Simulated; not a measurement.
Reactions of `N#CN[SiH2]O`.

Calculated with an electronic-structure code (gas phase, PBE0-D4/def2-TZVP geometries, no zero-point term in ΔE). CBS: MP2 limit from def2 TZ/QZ plus the TZ coupled-cluster correction, frozen cores. This one scheme is used for every species, atoms too. Functionals use def2-TZVPP. B3LYP here is the variant with VWN-RPA as its local correlation; programs differ in this. No spin–orbit coupling; open shells (•) take unrestricted orbitals. Spin–orbit coupling would lower the free atoms: a little for C, O, Si. Elements past krypton have def2 core potentials. For As, Te outer-core shells are correlated without core-valence functions, so the limit isn't a true one: a few kJ/mol of doubt a bond, and 10 to 20 or more in all where bonds break to atoms. Scalar relativity is left out up to krypton. Each species was taken in one conformer, which may not be the lowest.

| reaction | MP2/CBS(def2) (kcal/mol) | CCSD/CBS(def2) (kcal/mol) | PBE-D4 (kcal/mol) | B3LYP-D4 (kcal/mol) |
| --- | --- | --- | --- | --- |
| `N#CN[SiH2]O` → `N#CN` + `O[SiH]` | 66.1 | 61.4 | 58.1 | 59.6 |
| `N#CN[SiH2]O` + `OC(F)F` → `O[SiH2]C(O)(F)F` + `N#CN` | 25.3 | 24.4 | 21.1 | 23.0 |
| `N#CN[SiH2]O` + `BN` → `BN[SiH2]O` + `N#CN` | 3.5 | 3.2 | 3.8 | 3.8 |
| `N#CN[SiH2]O` + `CN[SiH2]Cl` → `CN([SiH2]O)[SiH2]Cl` + `N#CN` | 1.3 | 1.8 | 1.2 | 1.3 |
| `N#CN[SiH2]O` + H₂Te → `O[SiH2][TeH]` + `N#CN` | 0.6 | 2.2 | -0.8 | 2.4 |
| `N#CN[SiH2]O` + `N[SiH2]N` → `N[SiH2]N[SiH2]O` + `N#CN` | -0.7 | -1.0 | -1.3 | -1.0 |
| `N#CN[SiH2]O` + `[AsH3]` → `O[SiH2][AsH2]` + `N#CN` | 11.1 | 11.3 | 8.2 | 11.2 |
| `N#CN[SiH2]O` → C• + 4 H• + 2 N• + O• + Si• | 876.3 | 833.8 | 876.3 | 854.1 |

Task: Give the CCSD(T)/CBS values in the same order. (Best estimate.)

Result: The calculation gave: 61.5, 24.0, 3.3, 1.3, 1.8, -1.1, 11.1, 851.3 kcal/mol.

Largest T1 diagnostic: 0.016, for `O[SiH]`.

Wall times of runs on species here (3 to 14 atoms): PBE-D4/def2-TZVPP single point (15 runs), 0.3 to 3.7 s each on 2 to 4 threads, plus one NVIDIA H100 GPU for one of the runs; PBE0-D4/def2-TZVP vibrational analysis (13 runs), 1.5 s to 2.5 min each on 2 to 4 threads. They ran on various AMD EPYC and Arm Neoverse processors (where recorded). Some hosts and some GPUs were shared, and the program was a development build.
